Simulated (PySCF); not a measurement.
A PySCF script (with the pyscf-properties extension) for the NMR shieldings of `InChI=1S/C3H7.C2H3.Al.BrH/c1-3-2;1-2;;/h3H,1-2H3;1H,2H2;;1H/q;;+1;/p-1`, on a GFN2-xTB geometry:

```python
import basis_set_exchange as bse
import numpy as np
from pyscf import gto, dft
from pyscf.prop import nmr

atoms = """
C     3.287138   -0.705793    0.336171
C     1.966286   -0.704161    0.522389
Al    0.802627    0.508258   -0.519145
Br    1.815998    1.869973   -2.021894
C    -1.199825    0.572720   -0.295283
C    -1.822010   -0.797360   -0.621872
C    -1.566957    0.970360    1.146228
H     3.757747   -0.048718   -0.385100
H     3.963627   -1.350774    0.882371
H     1.566263   -1.393885    1.266896
H    -1.668463    1.313945   -0.968705
H    -1.664789   -1.055334   -1.670020
H    -2.895551   -0.793248   -0.428557
H    -1.373608   -1.580962   -0.009972
H    -2.646642    0.932697    1.297452
H    -1.103386    0.292112    1.863543
H    -1.225452    1.982201    1.368705
"""
names = dict.fromkeys(["C", "Al", "Br", "H"], "pcSseg-1")
basis = {el: gto.basis.parse(bse.get_basis(n, elements=[el], fmt="nwchem")) for el, n in names.items()}
mol = gto.M(atom=atoms, basis=basis, charge=0, verbose=0)
mf = dft.RKS(mol, xc="PBE0")
mf.grids.level = 2
mf.grids.alignment = dft.numint.BLKSIZE   # the property module wants whole blocks of grid points
mf.conv_tol = 1e-9
mf.kernel()

calc = nmr.RKS(mf)   # GIAO
C = mf.mo_coeff
Co = C[:, mf.mo_occ > 0]
resp = mf.gen_response(singlet=True, hermi=2)
def vind(x):   # induced exchange potential for any number of trial vectors
    d = np.einsum("pi,xij,qj->xpq", C, 2 * x.reshape(-1, C.shape[1], Co.shape[1]), Co, optimize=True)
    return np.einsum("xpq,pi,qj->xij", resp(d - d.transpose(0, 2, 1)), C, Co, optimize=True).ravel()
mo1, _ = nmr.rhf.solve_mo1(calc, with_cphf=vind)
sigma = calc.kernel(mo1)
for i, s in enumerate(sigma):   # ppm
    print("%2d %-2s %9.2f" % (i, mol.atom_pure_symbol(i), np.trace(s) / 3))
```

**Question.** What are the results?

**Answer.** 
```
 0 C      30.14
 1 C      41.84
 2 Al    333.94
 3 Br   2644.47
 4 C     162.66
 5 C     165.88
 6 C     165.88
 7 H      24.79
 8 H      24.60
 9 H      24.87
10 H      30.29
11 H      30.25
12 H      30.48
13 H      30.53
14 H      30.47
15 H      30.53
16 H      30.25
```

These numbers come from an equivalent density-fitted implementation of the same equations, which agrees with the script to about 0.01 ppm for H and up to a few tenths of a ppm for heavy atoms, so last digits may differ.

Relativistic effects, spin–orbit coupling among them, are left out; they matter for Br and for the light atoms bonded to it.

Size and cost of the density-fitted run: 200 basis functions, 41 s wall time on 1 thread of an Arm Neoverse V1, shared host; peak memory 0.85 GiB.
